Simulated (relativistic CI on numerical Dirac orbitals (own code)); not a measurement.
Forbidden lines of Ac VI

Calculated at this level of theory: Dirac-Coulomb-Breit CI, separate exchange-only KLI orbitals for each configuration, QED by a radiative potential, valence Slater integrals scaled by 0.85, P86 correlation energy added to each configuration (own radial code, finite nucleus).

Configurations in the expansion (outside the closed core [Xe] 4f14 5d10): 6s²6p⁴, 6s6p⁵, 6s²6p³6d, 6s²6p³5f, 6p⁶, 6s²6p³6f, 6s6p⁴6d, 6s²6p³7s, 6s²6p³6g, 6s²6p²5f6d, 6s²6p³7p, 6s6p⁴6f, 6s²6p³7d, 6s6p⁴5f, 6s²6p³8s, 6s6p³5f², 6s²6p³8p, 6s6p⁴6g, 6s²6p²5f7s, 6s²6p³5g, 6s²6p²5f5g, 6s6p³6d², 6p⁵5f, 6s²6p³7f, 6p⁵7s, 6s²6p²6f7s, 6s²6p³9s, 6s²6p²5f², 6s²6p5f²6d, 6s²6p5f³, 6s²6p5f²6f, 6s6p²5f²6d, 6s²6p5f²7s, 6s²6p²6d², 6s²6p6d³, 6s²6p5f6d², 6s²6p6d²6f, 6s6p²6d³, 6s²6p6d²7s. Double excitations out of closed p, d and f shells are left out; levels of such configurations are missing from the list, as are those of other unlisted configurations, and high levels can miss mixing partners. These lack a partner that the ground configuration has and come out too high: 6s²6p³6g, 6s²6p³7p, 6s6p⁴6f, 6s²6p³7d, 6s6p⁴5f.

```
λ vac (Å)              Lower                Upper  Type   A (s⁻¹)        gf  Branching (%)
   434.20     6s²6p⁴ ³P2 [1]    6s²6p³5f ¹F3 [51]    E2  2.17e+04  4.30e-06            2.2
   444.55  6s²6p³5f ³G5 [10]  6s²6p²5f² ³I7 [301]    E2  6.52e+04  2.90e-05            7.3
   449.35     6s²6p⁴ ³P2 [1]    6s²6p³5f ³P0 [43]    E2  1.38e+05  4.19e-06            8.3
   451.64     6s²6p⁴ ³P2 [1]    6s²6p³5f ³P1 [41]    E2  8.11e+04  7.44e-06            2.0
   451.78     6s²6p⁴ ³P2 [1]    6s²6p³5f ³F3 [40]    E2  3.71e+04  7.94e-06            2.8
   455.35     6s²6p⁴ ¹S0 [2]    6s²6p³5f ³F2 [54]    E2  8.63e+04  1.34e-05            5.3
   459.56     6s²6p⁴ ³P2 [1]    6s²6p³5f ³D1 [37]    E2  3.20e+04  3.04e-06            2.4
   459.94     6s²6p⁴ ³P2 [1]    6s²6p³5f ³D2 [36]    E2  3.12e+04  4.94e-06            3.5
   463.61     6s²6p⁴ ³P2 [1]    6s²6p³5f ³F4 [34]    E2  8.98e+04  2.60e-05           19.8
   466.28     6s²6p⁴ ¹D2 [4]    6s²6p³5f ¹G4 [80]    E2  7.57e+04  2.22e-05           11.5
   467.86     6s²6p⁴ ³P2 [1]    6s²6p³5f ³F2 [31]    E2  5.73e+04  9.41e-06            6.2
   477.72     6s²6p⁴ ³P2 [1]    6s²6p³5f ³D3 [29]    E2  3.49e+04  8.36e-06            5.6
   489.85  6s²6p³5f ³G5 [10]  6s²6p²5f² ³I6 [201]    E2  3.55e+04  1.66e-05            3.0
   610.67     6s²6p⁴ ¹D2 [4]    6s²6p³5f ¹F3 [51]    E2  2.95e+04  1.15e-05            3.0
   616.83     6s²6p⁴ ³P2 [1]    6s²6p³5f ³F4 [12]    E2  3.09e+04  1.59e-05          100.0
   621.60   6s²6p³5f ⁵F4 [7]   6s²6p²5f² ³H6 [99]    E2  1.77e+04  1.33e-05           30.4
   627.53     6s²6p⁴ ¹D2 [4]    6s²6p³5f ¹G4 [46]    E2  3.08e+04  1.64e-05            3.7
   634.88  6s²6p³5f ³F4 [12]  6s²6p²5f² ³K6 [111]    E2  3.45e+04  2.71e-05           47.7
   640.64  6s²6p³5f ³G5 [10]   6s²6p²5f² ³H6 [99]    E2  1.94e+04  1.55e-05           33.2
   647.50     6s²6p⁴ ³P2 [1]    6s²6p³5f ³D3 [11]    E2  1.69e+04  7.44e-06           99.7
```

Terms are leading LS components. Brackets give the number of a level in order of energy, since labels repeat. The list gives strong lines, with weight on those to low levels, among the lowest 400 of 8942 levels, so that lines to higher ones, which can be the strongest, are missing. Levels whose partners in the same complex of configurations lie outside the list can be far off, and so can their lines. Rates are taken at the computed energies, electric ones in the length gauge.

At this charge configurations can still be misplaced by up to about 7 % of their energy. Levels and lines within the n = 5 or 6 shells can be off by up to 10 % or somewhat more, and those that change n by about 2 %, since core polarisation is missing. Levels that differ in their count of f electrons can be misplaced by several ten thousand cm⁻¹, since the correlation energy of f electrons is missing or only estimated; rates across such gaps can be off by orders of magnitude.

LS names give the leading component of a level, which can be under half, so a name can repeat, a term be missing and a line seem to break the LS rules.

Run time: the calculation behind this took 17 s of wall time on one thread of AMD EPYC 7B13 (Zen 3). The host was shared with other jobs.
